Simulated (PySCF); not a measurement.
**Working with the constants of AtC⁺**

RHF-CCSD(T) constants of AtC⁺, ¹Σ⁺ (singlet), closed shell (PySCF, scalar-relativistic core potentials, basis sets At cc-pVDZ-PP with ECP60, C cc-pVDZ; masses 209.9871 and 12.0000 u):

* ωe: 713.1 cm⁻¹
* ωexe: 3.93 cm⁻¹
* Be: 0.35537 cm⁻¹
* αe: 0.00238 cm⁻¹

**Question.** What force constant and bond length do these constants imply?

**Answer.** Reduced mass μred = 11.351 u; k = 5.8918×10⁻⁷·μred·ωe² (u, cm⁻¹, mdyn/Å) = 3.40 mdyn/Å; Re = √(16.8576/(μred·Be)) (u, cm⁻¹, Å) = 2.044 Å.

**Question.** Estimate the centrifugal constant D from the Kratzer relation and find the Dunham coefficient a1.

**Answer.** D = 4Be³/ωe² = 3.53e-07 cm⁻¹; a1 = −1 − αeωe/(6Be²) = -3.24.

Correlated steps freeze 5 core orbitals. These are scalar-relativistic numbers at best; spin–orbit coupling would shift them, the dissociation energy most. The CCSD T1 diagnostic is raised, a sign that a single reference may not be enough here.
